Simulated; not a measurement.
Reactions of C3H11InN2, SMILES `C[CH](C)[In]([NH2])[NH2]`.

Calculated with an electronic-structure code (gas phase, PBE0-D4/def2-TZVP geometries, no zero-point term in ΔE). CCSD(T)/CBS is the MP2 limit (def2-TZVPP, def2-QZVPP) plus CCSD(T) − MP2 in def2-TZVPP, frozen cores. This one scheme is used for every species. Functionals use def2-TZVPP. def2 core potentials past Kr. For In, Mg outer-core shells are correlated without core-valence functions, which leaves a few kJ/mol of doubt a bond. One conformer a species, not always the lowest.

```
                                                                                                     reaction  ωB97X-V (kJ/mol)  CCSD(T)/CBS(def2) (kJ/mol)
`C[CH](C)[In]([NH2])[NH2]` + `C[CH2][Al]([NH2])[NH2]` → `[NH2][In]([NH2])[NH2]` + `C[CH2][Al]([NH2])[CH](C)C`                73                          78
                             `C[CH](C)[In]([NH2])[NH2]` + dimethylamine → `C[N](C)[In]([NH2])[NH2]` + propane               -33                         -32
                                         `C[CH](C)[In]([NH2])[NH2]` + NH₃ → `[NH2][In]([NH2])[NH2]` + propane               -39                         -33
                                  `C[CH](C)[In]([NH2])[NH2]` + `OB(O)Cl` → `CC(C)OB(O)Cl` + `[NH2][InH][NH2]`                15                          34
                              `C[CH](C)[In]([NH2])[NH2]` + `[F][MgH]` → `C[CH](C)[Mg][F]` + `[NH2][InH][NH2]`                 7                          11
```

Largest T1 diagnostic: 0.015, for `[NH2][InH][NH2]`.

Wall-clock times of runs on species here (3 to 21 atoms): PBE0-D4/def2-TZVPP single point (13 runs), 0.35 to 31 s each on 2 to 4 threads, plus one NVIDIA H100 GPU for 4 of the runs; PBE0-D4/def2-TZVP vibrational analysis (10 runs), 5.5 s to 4 min each on 2 to 4 threads, plus one NVIDIA H100 GPU for one of the runs. They ran on various AMD EPYC, Arm Neoverse and Intel Xeon processors (where recorded). Some hosts and some GPUs were shared, so the times are rough. The program was a development build.
